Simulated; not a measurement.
Reactions of F₂H₅NSi₂, SMILES `N[SiH](F)[SiH2]F`.

Gas-phase electronic energies from the program, PBE0-D4/def2-TZVP geometries. CCSD(T)/CBS adds triple-zeta CCSD(T) − MP2 to the extrapolated MP2 energy (def2 sets, frozen cores). This one scheme is used for every species. For Se outer-core shells are correlated without core-valence functions, which leaves a few kJ/mol of doubt a bond. Scalar relativity is left out up to krypton. One conformer a species, not always the lowest.

```json
{"reaction": "`N[SiH](F)[SiH2]F` + BH₃ → `B[SiH2][SiH](N)F` + H–F", "HF/CBS(def2) (kJ/mol)": "166", "CCSD(T)/CBS(def2) (kJ/mol)": "123"}
{"reaction": "`N[SiH](F)[SiH2]F` + CH₃NH₂ → `CN[SiH](N)F` + `F[SiH3]`", "HF/CBS(def2) (kJ/mol)": "-109", "CCSD(T)/CBS(def2) (kJ/mol)": "-95"}
{"reaction": "`N[SiH](F)[SiH2]F` + H₂ → `N[SiH2][SiH2]F` + H–F", "HF/CBS(def2) (kJ/mol)": "132", "CCSD(T)/CBS(def2) (kJ/mol)": "131"}
{"reaction": "`N[SiH](F)[SiH2]F` + `BNC` → `BN(C)[SiH2]F` + `N[SiH2]F`", "HF/CBS(def2) (kJ/mol)": "-86", "CCSD(T)/CBS(def2) (kJ/mol)": "-76"}
{"reaction": "`N[SiH](F)[SiH2]F` → `N[Si]F` + `F[SiH3]`", "HF/CBS(def2) (kJ/mol)": "101", "CCSD(T)/CBS(def2) (kJ/mol)": "115"}
{"reaction": "`N[SiH](F)[SiH2]F` + `CN[SiH2]F` → `CN([SiH2]F)[SiH2]F` + `N[SiH2]F`", "HF/CBS(def2) (kJ/mol)": "-100", "CCSD(T)/CBS(def2) (kJ/mol)": "-95"}
{"reaction": "`N[SiH](F)[SiH2]F` → `F[SiH2]F` + `N[SiH]`", "HF/CBS(def2) (kJ/mol)": "124", "CCSD(T)/CBS(def2) (kJ/mol)": "139"}
{"reaction": "`N[SiH](F)[SiH2]F` + `B[SeH]` → `B[Se][SiH2]F` + `N[SiH2]F`", "HF/CBS(def2) (kJ/mol)": "-85", "CCSD(T)/CBS(def2) (kJ/mol)": "-81"}
{"reaction": "`N[SiH](F)[SiH2]F` + H–F → `F[SiH2][SiH](F)F` + NH₃", "HF/CBS(def2) (kJ/mol)": "-91", "CCSD(T)/CBS(def2) (kJ/mol)": "-72"}
{"reaction": "`N[SiH](F)[SiH2]F` → `N[SiH2]F` + `F[SiH]`", "HF/CBS(def2) (kJ/mol)": "165", "CCSD(T)/CBS(def2) (kJ/mol)": "182"}
```

Largest T1 diagnostic: 0.015, for `N[SiH]`.

Wall times of runs on species here (2 to 13 atoms): PBE0-D4/def2-TZVP relaxation (22 runs), 0.15 s to 2.1 min each on 2 to 4 threads, plus one NVIDIA H100 GPU for one of the runs; PBE0-D4/def2-TZVP vibrational analysis (18 runs), 0.15 s to 4.3 min each on 2 to 4 threads. They ran on various AMD EPYC, Arm Neoverse and Intel Xeon processors (where recorded). Some hosts and some GPUs were shared with other jobs. The program was a development build.
